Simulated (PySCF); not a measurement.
```xyz
19

Zn    -0.2678     0.0733     0.2165
N     -1.2649     0.4553    -1.2507
C     -0.8249     1.3830    -2.2742
C     -2.6663     0.1030    -1.3624
H     -0.9769     0.9662    -3.2968
H     -1.3710     2.3563    -2.2451
H      0.2521     1.6063    -2.1693
H     -3.3469     0.9830    -1.2663
H     -2.8934    -0.3652    -2.3481
H     -2.9548    -0.6233    -0.5813
N      0.8246    -0.3340     1.6072
C      1.5667    -1.5773     1.6806
C      0.8092     0.3976     2.8583
H      2.6284    -1.4031     1.9720
H      1.1470    -2.2929     2.4279
H      1.5764    -2.0906     0.7023
H      0.3334    -0.1726     3.6921
H      1.8406     0.6502     3.1973
H      0.2575     1.3491     2.7530
```

Charge 0, multiplicity 1.

Q: Give the Mulliken and meta-Löwdin atomic charges from PBE-D3(BJ)/def2-TZVP // TPSS-D3(BJ)/def2-SVP (PySCF 2.14.0).

A: 
```csv
atom,Mulliken (e),meta-Löwdin (e)
Zn1,0.05,1.07
N2,-0.13,-0.64
C3,-0.28,-0.24
C4,-0.28,-0.24
H5,0.11,0.09
H6,0.10,0.09
H7,0.12,0.11
H8,0.10,0.09
H9,0.11,0.09
H10,0.12,0.11
N11,-0.13,-0.64
C12,-0.28,-0.24
C13,-0.28,-0.24
H14,0.11,0.09
H15,0.10,0.09
H16,0.12,0.11
H17,0.10,0.09
H18,0.11,0.09
H19,0.12,0.11
```
